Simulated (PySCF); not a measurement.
Molecule: 3-Hydroxypyridine (SMILES Oc1cccnc1).

Mapped SMILES: `[OH:1][c:2]1[cH:3][cH:4][cH:5][n:6][cH:7]1`. Hydrogens are named by the atom that carries them.

Spin–spin couplings on one PBE0-D3(BJ)/def2-SVP geometry, PySCF 2.14, gas phase, non-relativistic, equivalent pairs averaged (spin–dipole term only in couplings to heteroatoms); isotopes ¹³C, ¹H, ¹⁷O; functional B3LYP.

How do the couplings (Hz) change with the basis set? Times are CPU seconds on shared hosts with different chips, so compare them loosely. Far from the basis limit: 6-31G-J, pcJ-0, 6-31G*, def2-TZVP, cc-pVTZ.

## Answers


```tsv
basis set	functions	¹J(C5,H(C5))	¹J(C7,H(C7))	¹J(C3,H(C3))	¹J(C4,H(C4))	¹J(C2,C3)	¹J(O1,H(O1))	¹J(C3,C4)	core-s
6-31G-J	104	199.0	188.3	177.5	176.2	71.7	-67.5	61.8	9.8
pcJ-0	106	170.6	161.2	156.7	153.5	58.1	-47.1	49.0	9.1
6-31G*	108	181.7	177.0	164.2	159.6	91.5	-76.7	84.4	23
pcJ-1	239	189.6	180.0	170.3	169.2	71.4	-78.7	62.6	34
def2-TZVP	247	180.7	171.7	161.3	160.9	71.5	-70.3	61.7	69
cc-pVTZ	280	171.1	163.1	152.8	152.4	72.7	-61.0	63.0	78
```

The Fermi-contact term samples the wavefunction at the nucleus, which is why sets with added tight s functions (names with J) are made for couplings.
